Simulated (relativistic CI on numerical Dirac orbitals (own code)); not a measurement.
Line list: Electric-dipole lines, Hs LXX

Method of calculation: Dirac-Coulomb-Breit CI, KLI orbitals optimised for each configuration, a model potential for QED, unscaled Slater integrals (own radial code, finite nucleus).

CI space (outside the closed core [Ar] 3d10): 4s2.4p6.4d3, 4s2.4p6.4d2.4f, 4s2.4p5.4d4, 4s.4p6.4d4, 4s.4p6.4d3.4f, 4s2.4p6.4d.4f.5s, 4s2.4p6.4d2.5s, 4s2.4p6.4d2.5p, 4s2.4p6.4d2.5d, 4s2.4p5.4d3.5s, 4s2.4p6.4d.4f2, 4s2.4p6.4f3, 4s.4p6.4d.4f3, 4s2.4p6.4f2.5s, 4s2.4p6.4f2.5p, 4s2.4p6.4d.5s2, 4s2.4p6.4f.5s2, 4s.4p6.4d.4f.5s2, 4s2.4p6.5s2.5p. Double excitations out of closed p, d and f shells are left out; levels of such configurations are missing from the list, as are those of other unlisted configurations, and high levels can miss mixing partners. These lack a partner that the ground configuration has and come out too high: 4s2.4p6.4d2.5d, 4s2.4p5.4d3.5s.

| λ vac (nm) | Lower | Upper | A (s⁻¹) | log gf | S velocity/length |
| --- | --- | --- | --- | --- | --- |
| 2.3637 | 4s2.4p6.4d3 2D_3/2 [1] | 4s2.4p6.4d2.4f 2F°_5/2 [46] | 1.01e+13 | 0.70 | 0.78 |
| 2.3708 | 4s2.4p6.4d3 4F_5/2 [2] | 4s2.4p6.4d2.4f 2D°_5/2 [115] | 5.27e+12 | 0.43 | 0.78 |
| 2.3725 | 4s2.4p6.4d3 4F_5/2 [2] | 4s2.4p6.4d2.4f 4G°_7/2 [114] | 3.90e+12 | 0.42 | 0.78 |
| 2.3774 | 4s2.4p6.4d3 4P_3/2 [3] | 4s2.4p6.4d2.4f 4F°_3/2 [118] | 6.15e+12 | 0.32 | 0.79 |
| 2.3870 | 4s2.4p6.4d3 4P_3/2 [3] | 4s2.4p6.4d2.4f 2D°_5/2 [115] | 3.13e+12 | 0.21 | 0.78 |
| 2.3934 | 4s2.4p6.4d3 2D_3/2 [1] | 4s2.4p6.4d2.4f 2D°_3/2 [41] | 8.17e+12 | 0.45 | 0.80 |
| 2.3956 | 4s2.4p6.4d3 2H_9/2 [4] | 4s2.4p6.4d2.4f 2H°_9/2 [117] | 4.07e+12 | 0.54 | 0.76 |
| 2.3974 | 4s2.4p6.4d3 2G_7/2 [6] | 4s2.4p6.4d2.4f 2H°_9/2 [117] | 5.57e+12 | 0.68 | 0.78 |
| 2.4078 | 4s2.4p6.4d3 2G_7/2 [6] | 4s2.4p6.4d2.4f 4G°_7/2 [114] | 5.09e+12 | 0.55 | 0.78 |
| 2.4175 | 4s2.4p6.4d3 4F_7/2 [8] | 4s2.4p6.4d2.4f 2F°_7/2 [186] | 3.74e+12 | 0.42 | 0.79 |
| 2.4189 | 4s2.4p6.4d3 2H_9/2 [4] | 4s2.4p6.4d2.4f 2I°_11/2 [111] | 7.14e+12 | 0.88 | 0.78 |
| 2.4266 | 4s2.4p6.4d3 2D_5/2 [7] | 4s2.4p6.4d2.4f 2D°_5/2 [130] | 7.34e+12 | 0.59 | 0.77 |
| 2.4288 | 4s2.4p6.4d3 4P_5/2 [12] | 4s2.4p6.4d2.4f 4P°_3/2 [194] | 7.31e+12 | 0.41 | 0.79 |
| 2.4348 | 4s2.4p6.4d3 4F_7/2 [8] | 4s2.4p6.4d2.4f 4G°_9/2 [185] | 3.16e+12 | 0.45 | 0.78 |
| 2.4540 | 4s2.4p6.4d3 4F_9/2 [9] | 4s2.4p6.4d2.4f 4G°_9/2 [185] | 4.22e+12 | 0.58 | 0.77 |
| 2.4578 | 4s2.4p6.4d3 4F_9/2 [9] | 4s2.4p6.4d2.4f 2H°_11/2 [184] | 3.49e+12 | 0.58 | 0.78 |
| 2.4632 | 4s2.4p6.4d3 2D_5/2 [7] | 4s2.4p6.4d2.4f 2G°_7/2 [121] | 4.15e+12 | 0.48 | 0.81 |
| 2.4702 | 4s2.4p6.4d3 4F_5/2 [2] | 4s2.4p6.4d2.4f 4D°_3/2 [105] | 4.15e+12 | 0.18 | 0.77 |
| 2.4781 | 4s2.4p6.4d3 4F_5/2 [2] | 4s2.4p6.4d2.4f 2F°_7/2 [103] | 2.11e+12 | 0.19 | 0.78 |
| 2.4885 | 4s2.4p6.4d3 2F_7/2 [14] | 4s2.4p6.4d2.4f 2G°_9/2 [187] | 5.26e+12 | 0.69 | 0.79 |
| 2.4903 | 4s2.4p6.4d3 2H_11/2 [13] | 4s2.4p6.4d2.4f 2H°_11/2 [184] | 3.82e+12 | 0.63 | 0.77 |
| 2.5034 | 4s2.4p6.4d3 2H_11/2 [13] | 4s2.4p6.4d2.4f 2I°_13/2 [183] | 4.69e+12 | 0.79 | 0.78 |
| 2.5055 | 4s2.4p6.4d3 2G_7/2 [6] | 4s2.4p6.4d2.4f 2F°_5/2 [106] | 3.20e+12 | 0.26 | 0.76 |
| 2.5065 | 4s2.4p6.4d3 2H_9/2 [4] | 4s2.4p6.4d2.4f 2G°_9/2 [104] | 3.35e+12 | 0.50 | 0.77 |
| 2.5085 | 4s2.4p6.4d3 2G_7/2 [6] | 4s2.4p6.4d2.4f 2G°_9/2 [104] | 1.70e+12 | 0.21 | 0.79 |
| 2.5147 | 4s2.4p6.4d3 2H_9/2 [4] | 4s2.4p6.4d2.4f 2F°_7/2 [103] | 2.10e+12 | 0.20 | 0.78 |
| 2.6143 | 4s2.4p6.4d3 2H_11/2 [13] | 4s2.4p5.4d4 2G°_9/2 [179] | 4.84e+12 | 0.70 | 0.73 |
| 2.6263 | 4s2.4p6.4d3 4F_9/2 [9] | 4s2.4p5.4d4 4D°_7/2 [176] | 4.01e+12 | 0.52 | 0.72 |
| 2.6605 | 4s2.4p6.4d3 2H_9/2 [4] | 4s2.4p5.4d4 2F°_7/2 [92] | 2.23e+12 | 0.28 | 0.68 |
| 2.7204 | 4s2.4p6.4d3 2H_11/2 [13] | 4s2.4p5.4d4 2H°_11/2 [170] | 2.39e+12 | 0.50 | 0.72 |

Terms are leading LS components. Brackets give the number of a level in order of energy, since labels repeat. The list gives strong lines, with weight on those to low levels, among the lowest 200 of 2172 levels, so that lines to higher ones, which can be the strongest, are missing. Levels whose partners in the same complex of configurations lie outside the list can be far off, and so can their lines. Rates are taken at the computed energies, electric ones in the length gauge. A velocity-to-length ratio far from 1 marks an uncertain rate.

At this charge energies of transitions that change n are usually good to better than 1 %, and those within a shell (Δn = 0) to a few per cent.

LS names give the leading component of a level, which can be under half, so a name can repeat, a term be missing and a line seem to break the LS rules.

The calculation behind this took 1.2 s of wall time on one thread of Intel Xeon 6975P-C (Granite Rapids). The host was shared with other jobs.
